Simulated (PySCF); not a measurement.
H$_{2}$BrF$_{2}$NSi (SMILES N[Si](F)(F)Br), singlet, at a GFN2-xTB geometry.

PySCF was given this input:
```python
from pyscf import gto, scf, mcscf
import numpy

mol = gto.Mole()
mol.atom = '''
    N     2.061085    0.103192    0.714862
    Si    0.426382    0.474563    0.481255
    F    -0.309245    0.483487    1.884737
    F     0.306158    1.943661   -0.100368
    Br   -0.727582   -0.824745   -0.832212
    H     2.346388   -0.650857    1.313927
    H     2.749823    0.306379    0.012565
'''
mol.basis = 'sto-3g'
mol.charge = 0
mol.spin = 0
mol.verbose = 4
mol.build()

mf = scf.RHF(mol)
mf.kernel()
mc = mcscf.CASSCF(mf, 4, 4)
mc.fix_spin_(ss=0.0)
mc = mc.newton()
mc.kernel()
occ = numpy.linalg.eigvalsh(mc.fcisolver.make_rdm1(mc.ci, mc.ncas, mc.nelecas))[::-1]
ss = mc.fcisolver.spin_square(mc.ci, mc.ncas, mc.nelecas)[0]
print('natural occupations', occ.round(4), ' <S^2>', round(ss, 4))
```

What does this run give for the nuclear repulsion energy, SCF-reference dipole moment, total energy, SCF-reference Mulliken (on the basis functions themselves) charges in atom order, number of basis functions, natural occupations of the active orbitals?


The nuclear repulsion energy is 453.9033 Eh and the SCF-reference dipole moment comes out as 2.36 D. The total energy is -3081.379875 Ha, the SCF-reference Mulliken (on the basis functions themselves) charges in atom order is N1 -0.65, Si2 1.23, F3 -0.33, F4 -0.33, Br5 -0.28, H6 0.18, H7 0.18 and the number of basis functions comes out as 44. The natural occupations of the active orbitals is 1.99, 1.99, 0.01, 0.01.
